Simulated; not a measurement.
One composition, many first guesses: C2H12Si3, drawn as C[C@H]([SiH3])[SiH2][SiH3]. Multiplicity 1 throughout.

Atoms are numbered as in this geometry, which each start damages in one way:

```xyz
17

C     -0.6904    -1.3721    -0.6629
C     -0.6060    -0.2644     0.3852
Si    -2.2536     0.6134     0.5464
Si     0.7089     0.9933    -0.0699
Si     2.7318     0.0465    -0.0214
H     -0.9352    -0.9532    -1.6630
H     -1.4739    -2.1068    -0.3792
H      0.2769    -1.9136    -0.7269
H     -0.3463    -0.7077     1.3694
H     -2.1552     1.6579     1.5768
H     -3.2886    -0.3566     0.9331
H     -2.6131     1.2257    -0.7414
H      0.4426     1.5223    -1.4158
H      0.6824     2.0976     0.9007
H      2.7912    -1.0326    -1.0182
H      2.9759    -0.5079     1.3183
H      3.7525     1.0583    -0.3313
```
Charge 0, spin multiplicity 1.

Method: PBE0/def2-TZVP, restricted as run.

```
                               start  first stationary point                                           final structure  point group  ΔE (kcal/mol)
-  ---------------------------------  ----------------------  --------------------------------------------------------  -----------  -------------
A      bond C1-C2 stretched by 1.4 A                 minimum                                                same bonds           C1           13.9
B  positions of C1 and Si5 exchanged                 minimum                                    C[SiH2]C([SiH3])[SiH3]           C1            0.0
C     all coordinates scaled by 1.40                 minimum                                                same bonds           C1           13.9
D     all coordinates scaled by 1.20                 minimum                                                same bonds           C1           13.9
E                 H16 moved onto Si3       very flat minimum  complex of C2H8Si + H4Si2 (closest contact Si···H 2.2 Å)           C1           63.3
F     all coordinates scaled by 0.85                 minimum                                                same bonds           C1           13.9
```

ΔE is the electronic energy of the final structure above the lowest one found. Bonds are judged by distance (1.2 times the sum of covalent radii, 1.32 for bridging hydrogen, 1.5 where pieces are held stiffly; atoms across a flat four-ring of two O, N, S or halogen bridges, and doubly bridged s-block atoms, are not joined). An optimiser finds the nearest stationary point, so a lower structure may exist.
E: Distances between the pieces and their soft modes are only loosely converged.
